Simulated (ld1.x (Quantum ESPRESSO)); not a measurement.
LDA (PZ) TM dataset for V, scalar-relativistic all-electron reference.

ld1.x (Quantum ESPRESSO) 7.5 input, shortened:

```
&input
   title='V', zed=23., rel=1, dft='PZ', iswitch=3,
   config='[Ar] 3d3 4s2 4p0'
 /
 &inputp
   pseudotype=2, tm=.true., lloc=2,
   nlcc=.true., new_core_ps=.true., rcore=0.70
 /
3
3S  1  0   2.00   0.00  0.85  0.85  0.0
3P  2  1   6.00   0.00  1.40  1.40  0.0
3D  3  2   3.00   0.00  1.35  1.35  0.0
 &test
   configts(1)='3s2 3p6 3d3 4s2 4p0'
 /
```

Occupied shells without a wave of their own: 4s. They enter only through the test configuration that unscreens the potential, and ld1.x also counts them in the model core charge.

Task: Does the generator finish with these settings?

Result: Yes, a potential is produced.

Task: Estimate the cutoffs (Ry, on a coarse ladder) from which the occupation-weighted sum of valence levels, in a spherical-Bessel basis at the reference potential, stays within 10 and 1 mRy of its value at 400 Ry.

Result: 140 Ry and 260 Ry.

Task: Does the potential have ghost states?

Result: No extra level below or beside the all-electron valence levels (s, p, d, f tested).

Task: Which valence shell sets the plane-wave cutoff?

Result: 3s: its level needs 180 Ry to come within 1 mRy, against 120 Ry for 4s.

Task: Tests: 3s2 3p6 3d3 4s1 4p0; 3s2 3p6 3d3 4s0 4p0; 3s2 3p6 3d2 4s0 4p0; 3s2 3p6 3d2 4s2 4p1; 3s2 3p6 3d3 4s0 4p1; 3s2 3p6 3d3 4s0 4p2; 3s2 3p6 3d4 4s0 4p0. Which has the largest error in its energy relative to the reference configuration, and how large is it?

Result: 3s2 3p6 3d2 4s0 4p0, with -1260 meV (all-electron minus pseudo) on +51.64 eV.

ld1.x takes every shell without a wave as core, so the model core holds the 4s electrons as well and exchange and correlation see them twice. This cancels in the reference configuration, but the file is broken for other ones, and its errors say nothing about a proper core correction.

Cost: the run behind this needed 2 s (wall time) on one thread (processor not recorded).
